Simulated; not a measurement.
Atom: Yb, charge 0, multiplicity 1.

Quantity: triplet-singlet gap (E(triplet) - E(singlet); each state is the SCF solution reached for its spin), in kcal/mol. Correlated levels leave the core frozen; radicals and triplets are spin-unrestricted; no spin-orbit term is included. The frozen core is the preceding noble-gas configuration, with the filled d and f shells of earlier blocks. Past Kr the def2 sets carry scalar-relativistic core potentials. 

```json
[
 {"level": "SVWN5/def2-TZVP", "program": "unnamed code", "triplet-singlet gap (kcal/mol)": "53.0"},
 {"level": "PBE/def2-TZVP", "program": "unnamed code", "triplet-singlet gap (kcal/mol)": "48.6"},
 {"level": "r2SCAN/def2-TZVP", "program": "unnamed code", "triplet-singlet gap (kcal/mol)": "…"},
 {"level": "B3LYP/def2-TZVP", "program": "unnamed code", "triplet-singlet gap (kcal/mol)": "51.6"},
 {"level": "PBE0/def2-TZVP", "program": "unnamed code", "triplet-singlet gap (kcal/mol)": "…"},
 {"level": "BHLYP/def2-TZVP", "program": "unnamed code", "triplet-singlet gap (kcal/mol)": "…"},
 {"level": "CAM-B3LYP/def2-TZVP", "program": "unnamed code", "triplet-singlet gap (kcal/mol)": "50.5"},
 {"level": "wB97M-V/def2-TZVP", "program": "unnamed code", "triplet-singlet gap (kcal/mol)": "54.5"},
 {"level": "wB97X-V/def2-TZVP", "program": "unnamed code", "triplet-singlet gap (kcal/mol)": "46.8"},
 {"level": "B2PLYP/def2-TZVP", "program": "unnamed code", "triplet-singlet gap (kcal/mol)": "49.5"}
]
```

Q: What belongs in the gaps?

A: 
- r2SCAN/def2-TZVP, triplet-singlet gap (kcal/mol): 43.2
- PBE0/def2-TZVP, triplet-singlet gap (kcal/mol): 45.2
- BHLYP/def2-TZVP, triplet-singlet gap (kcal/mol): 48.8

The program is an electronic-structure code.
